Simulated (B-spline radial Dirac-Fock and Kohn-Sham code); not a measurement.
# Scattering functions of Am¹⁶⁺

System: Am¹⁶⁺, 1s2 2s2 2p6 3s2 3p6 3d10 4s2 4p6 4d10 4f14 5s2 5p6 5d10 6s1.

Method: Dirac-Fock orbitals of the configuration average with a finite nucleus. Computed with a B-spline atomic structure program. f₀ is the Fourier transform of the spherical electron density, S the Waller-Hartree incoherent function, and s = sin θ/λ. The electron scattering factor follows from the Mott-Bethe formula f_e = 0.023934 Å⁻¹·(Z − f₀)/s².

| s (Å⁻¹) | f₀ | S | f_e (Å) |
| --- | --- | --- | --- |
| 0 | 79.000 | 0.000 | – |
| 0.05 | 78.691 | 0.283 | 156.140 |
| 0.1 | 77.778 | 1.094 | 41.218 |
| 0.15 | 76.310 | 2.332 | 19.881 |
| 0.2 | 74.358 | 3.864 | 12.351 |
| 0.25 | 72.013 | 5.561 | 8.803 |
| 0.3 | 69.375 | 7.325 | 6.815 |
| 0.35 | 66.544 | 9.096 | 5.560 |
| 0.4 | 63.616 | 10.847 | 4.695 |
| 0.45 | 60.672 | 12.572 | 4.057 |
| 0.5 | 57.781 | 14.270 | 3.563 |
| 0.6 | 52.346 | 17.586 | 2.836 |
| 0.7 | 47.542 | 20.778 | 2.318 |
| 0.8 | 43.411 | 23.823 | 1.929 |
| 0.9 | 39.882 | 26.701 | 1.629 |
| 1 | 36.840 | 29.384 | 1.392 |
| 1.1 | 34.168 | 31.840 | 1.203 |
| 1.2 | 31.769 | 34.058 | 1.051 |
| 1.4 | 27.559 | 37.867 | 0.824 |
| 1.6 | 23.976 | 41.095 | 0.664 |
| 1.8 | 20.997 | 43.981 | 0.547 |
| 2 | 18.625 | 46.633 | 0.457 |
| 2.5 | 14.867 | 52.480 | 0.307 |
| 3 | 12.752 | 57.223 | 0.219 |
| 3.5 | 11.027 | 60.825 | 0.164 |
| 4 | 9.389 | 63.518 | 0.128 |
| 5 | 6.803 | 67.308 | 0.084 |
| 6 | 5.387 | 69.933 | 0.060 |

f₀ starts at the number of electrons, 79, and has fallen to half at s ≈ 0.91 Å⁻¹. The sum of ⟨r²⟩ over the electrons is 16.87 bohr². For an ion f_e diverges as s goes to zero, because of the net charge.
